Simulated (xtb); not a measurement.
xtb input (GFN2-xTB):

```bash
xtb mol.xyz --gfn 2 --sp --chrg 0 --uhf 2
```
mol.xyz:
```
16

C      0.13072585    -1.86744777    -0.15382281
C     -0.23029610    -0.40647442     0.00975323
O      0.87836515     0.36450092     0.45309886
C      1.05938933     0.37995897     1.85241134
O     -0.63277138     0.07535864    -1.23118660
C     -1.14228511     1.39916348    -1.20399188
H      0.48171823    -2.28379375     0.79074114
H     -0.73838360    -2.43664428    -0.48364389
H      0.92162755    -1.95883663    -0.89807342
H     -1.04618021    -0.27843846     0.74445157
H      1.33437225    -0.60556486     2.24607116
H      0.15368464     0.72109877     2.36998922
H      1.87012847     1.07584746     2.06154233
H     -1.98486193     1.47872705    -0.50568346
H     -1.49093559     1.62141304    -2.21055754
H     -0.37112357     2.11611345    -0.91623425
```

Output:

```
           -------------------------------------------------
          |                Calculation Setup                |
           -------------------------------------------------

           -------------------------------------------------
          |                 G F N 2 - x T B                 |
           -------------------------------------------------

        Reference                      10.1021/acs.jctc.8b01176
      * Hamiltonian:
        H0-scaling (s, p, d)           1.850000    2.230000    2.230000
        zeta-weighting                 0.500000
      * Dispersion:
        s8                             2.700000
        a1                             0.520000
        a2                             5.000000
        s9                             5.000000
      * Repulsion:
        kExp                           1.500000    1.000000
        rExp                           1.000000
      * Coulomb:
        alpha                          2.000000
        third order                    shell-resolved
        anisotropic                    true
        a3                             3.000000
        a5                             4.000000
        cn-shift                       1.200000
        cn-exp                         4.000000
        max-rad                        5.000000

          ...................................................
          :                      SETUP                      :
          :.................................................:
          :  # basis functions                  34          :
          :  # atomic orbitals                  34          :
          :  # shells                           22          :
          :  # electrons                        38          :
          :  max. iterations                   250          :
          :  Hamiltonian                  GFN2-xTB          :
          :  restarted?                      false          :
          :  GBSA solvation                  false          :
          :  PC potential                    false          :
          :  electronic temp.          300.0000000     K    :
          :  accuracy                    1.0000000          :
          :  -> integral cutoff          0.2500000E+02      :
          :  -> integral neglect         0.1000000E-07      :
          :  -> SCF convergence          0.1000000E-05 Eh   :
          :  -> wf. convergence          0.1000000E-03 e    :
          :  Broyden damping             0.4000000          :
          :  net charge                          0          :
          :  unpaired electrons                  2          :
          ...................................................

 iter      E             dE          RMSdq      gap      omega  full diag
   1    -21.5284561 -0.215285E+02  0.399E+00    0.56       0.0  T
   2    -21.4552269  0.732293E-01  0.299E+00    0.76       1.0  T
   3    -21.3793864  0.758404E-01  0.309E+00    1.10       1.0  T
   4    -21.5505594 -0.171173E+00  0.150E+00    0.60       1.0  T
   5    -21.5505478  0.115788E-04  0.929E-01    0.50       1.0  T
   6    -21.5265080  0.240399E-01  0.134E+00    0.58       1.0  T
   7    -21.5607331 -0.342251E-01  0.621E-01    0.51       1.0  T
   8    -21.5613532 -0.620101E-03  0.550E-01    0.51       1.0  T
   9    -21.5672607 -0.590753E-02  0.789E-02    0.52       1.0  T
  10    -21.5671582  0.102441E-03  0.988E-02    0.52       1.0  T
  11    -21.5672726 -0.114381E-03  0.653E-02    0.52       1.0  T
  12    -21.5673527 -0.801195E-04  0.150E-02    0.52       1.7  T
  13    -21.5673561 -0.332815E-05  0.633E-03    0.52       4.0  T
  14    -21.5673568 -0.733701E-06  0.196E-03    0.52      12.8  T
  15    -21.5673569 -0.780813E-07  0.284E-04    0.52      87.9  T
  16    -21.5673569 -0.155123E-08  0.510E-05    0.52     490.3  T

   *** convergence criteria satisfied after 16 iterations ***

         #    Occupation            Energy/Eh            Energy/eV
      -------------------------------------------------------------
         1        2.0000           -0.7118907             -19.3715
       ...           ...                  ...                  ...
        14        2.0000           -0.4750675             -12.9272
        15        2.0000           -0.4645656             -12.6415
        16        2.0000           -0.4538544             -12.3500
        17        2.0000           -0.4481049             -12.1936
        18        1.8974           -0.4132798             -11.2459
        19        1.1026           -0.4091587             -11.1338
        20        1.0000            0.0172838               0.4703 (HOMO)
        21        0.0000            0.0364606               0.9921 (LUMO)
        22                          0.1005936               2.7373
        23                          0.1183452               3.2203
        24                          0.1394950               3.7959
        25                          0.1472733               4.0075
       ...                                ...                  ...
        34                          0.2930631               7.9747
      -------------------------------------------------------------
                  HL-Gap            0.0191768 Eh            0.5218 eV
             Fermi-level           -0.1921735 Eh           -5.2293 eV

 transition dipole moment (au) for excitation:          19          20
     X       Y       Z
  -0.1053  -0.0966   0.3083  total (au/Debye):    0.340   0.864
 dE (eV)             :   11.604
 oscillator strength :  0.46420E-01

 SCC (total)                   0 d,  0 h,  0 min,  0.009 sec
 SCC setup                      ...        0 min,  0.000 sec (  0.940%)
 Dispersion                     ...        0 min,  0.000 sec (  0.737%)
 classical contributions        ...        0 min,  0.000 sec (  0.283%)
 integral evaluation            ...        0 min,  0.001 sec ( 12.382%)
 iterations                     ...        0 min,  0.004 sec ( 49.544%)
 molecular gradient             ...        0 min,  0.002 sec ( 24.435%)
 printout                       ...        0 min,  0.001 sec ( 11.507%)

         :::::::::::::::::::::::::::::::::::::::::::::::::::::
         ::                     SUMMARY                     ::
         :::::::::::::::::::::::::::::::::::::::::::::::::::::
         :: total energy             -21.358835777737 Eh    ::
         :: gradient norm              0.323257167864 Eh/a0 ::
         :: HOMO-LUMO gap              0.521827694795 eV    ::
         ::.................................................::
         :: SCC energy               -21.567330958625 Eh    ::
         :: -> isotropic ES            0.029907345509 Eh    ::
         :: -> anisotropic ES          0.003207035369 Eh    ::
         :: -> anisotropic XC          0.006829141515 Eh    ::
         :: -> dispersion             -0.008178030849 Eh    ::
         :: repulsion energy           0.208495180889 Eh    ::
         :: add. restraining           0.000000000000 Eh    ::
         :: total charge              -0.000000000000 e     ::
         :::::::::::::::::::::::::::::::::::::::::::::::::::::

           -------------------------------------------------
          |                Property Printout                |
           -------------------------------------------------

    * Orbital Energies and Occupations

         #    Occupation            Energy/Eh            Energy/eV
      -------------------------------------------------------------
         1        2.0000           -0.7118907             -19.3715
       ...           ...                  ...                  ...
         8        2.0000           -0.5587510             -15.2044
         9        2.0000           -0.5440856             -14.8053
        10        2.0000           -0.5251912             -14.2912
        11        2.0000           -0.5118311             -13.9276
        12        2.0000           -0.5035560             -13.7025
        13        2.0000           -0.4808634             -13.0850
        14        2.0000           -0.4750675             -12.9272
        15        2.0000           -0.4645656             -12.6415
        16        2.0000           -0.4538544             -12.3500
        17        2.0000           -0.4481049             -12.1936
        18        1.8974           -0.4132798             -11.2459
        19        1.1026           -0.4091587             -11.1338
        20        1.0000            0.0172838               0.4703 (HOMO)
        21        0.0000            0.0364606               0.9921 (LUMO)
        22                          0.1005936               2.7373
        23                          0.1183452               3.2203
        24                          0.1394950               3.7959
        25                          0.1472733               4.0075
        26                          0.1584855               4.3126
        27                          0.1739372               4.7331
        28                          0.1794025               4.8818
        29                          0.2002282               5.4485
        30                          0.2105545               5.7295
        31                          0.2226543               6.0587
       ...                                ...                  ...
        34                          0.2930631               7.9747
      -------------------------------------------------------------
                  HL-Gap            0.0191768 Eh            0.5218 eV
             Fermi-level           -0.1921735 Eh           -5.2293 eV

     #   Z          covCN         q      C6AA      α(0)
     1   6 C        3.751    -0.106    22.585     6.777
     2   6 C        3.647     0.192    17.847     6.070
     3   8 O        1.699    -0.274    18.540     5.813
     4   6 C        3.643    -0.027    21.417     6.653
     5   8 O        1.702    -0.288    18.792     5.853
     6   6 C        3.650     0.011    20.717     6.538
     7   1 H        0.924     0.037     2.488     2.467
     8   1 H        0.925     0.048     2.350     2.397
     9   1 H        0.925     0.063     2.159     2.298
    10   1 H        0.922     0.041     2.439     2.442
    11   1 H        0.924     0.056     2.248     2.345
    12   1 H        0.924     0.046     2.370     2.408
    13   1 H        0.925     0.042     2.422     2.434
    14   1 H        0.924     0.040     2.445     2.445
    15   1 H        0.925     0.056     2.242     2.342
    16   1 H        0.924     0.063     2.167     2.302

 Mol. C6AA /au·bohr⁶  :       1760.515380
 Mol. C8AA /au·bohr⁸  :      35767.724955
 Mol. α(0) /au        :         61.583630

Wiberg/Mayer (AO) data.
largest (>0.10) Wiberg bond orders for each atom

 ---------------------------------------------------------------------------
     #   Z sym  total        # sym  WBO       # sym  WBO       # sym  WBO
 ---------------------------------------------------------------------------
     1   6 C    3.958 --     9 H    0.973     8 H    0.964     7 H    0.964
                             2 C    0.929
     2   6 C    3.853 --     3 O    0.955     1 C    0.929     5 O    0.924
                            10 H    0.819     4 C    0.116
     3   8 O    2.150 --     2 C    0.955     4 C    0.814     5 O    0.151
     4   6 C    3.918 --    13 H    0.980    12 H    0.925    11 H    0.912
                             3 O    0.814     2 C    0.116
     5   8 O    2.152 --     2 C    0.924     6 C    0.888     3 O    0.151
     6   6 C    3.943 --    15 H    0.980    14 H    0.951    16 H    0.939
                             5 O    0.888
     7   1 H    0.998 --     1 C    0.964
     8   1 H    0.996 --     1 C    0.964
     9   1 H    0.995 --     1 C    0.973
    10   1 H    0.962 --     2 C    0.819
    11   1 H    0.975 --     4 C    0.912
    12   1 H    0.984 --     4 C    0.925
    13   1 H    0.995 --     4 C    0.980
Note: The following floating-point exceptions are signalling: IEEE_UNDERFLOW_FLAG IEEE_DENORMAL
normal termination of xtb
    14   1 H    0.983 --     6 C    0.951
    15   1 H    0.996 --     6 C    0.980
    16   1 H    0.977 --     6 C    0.939
 ---------------------------------------------------------------------------

Topologies differ in total number of bonds
Writing topology from bond orders to xtbtopo.mol

molecular dipole:
                 x           y           z       tot (Debye)
 q only:       -0.350      -0.009       0.538
   full:       -0.528      -0.023       0.872       2.590
molecular quadrupole (traceless):
                xx          xy          yy          xz          yz          zz
 q only:       -1.589      -2.009       1.819       0.913      -1.352      -0.230
  q+dip:       -0.267      -1.742       1.137      -1.015      -1.450      -0.870
   full:       -0.802      -2.168       1.398      -0.016      -1.445      -0.596

           -------------------------------------------------
          | TOTAL ENERGY              -21.358835777737 Eh   |
          | GRADIENT NORM               0.323257167864 Eh/α |
          | HOMO-LUMO GAP               0.521827694795 eV   |
           -------------------------------------------------

------------------------------------------------------------------------
------------------------------------------------------------------------
 total:
 SCF:
```
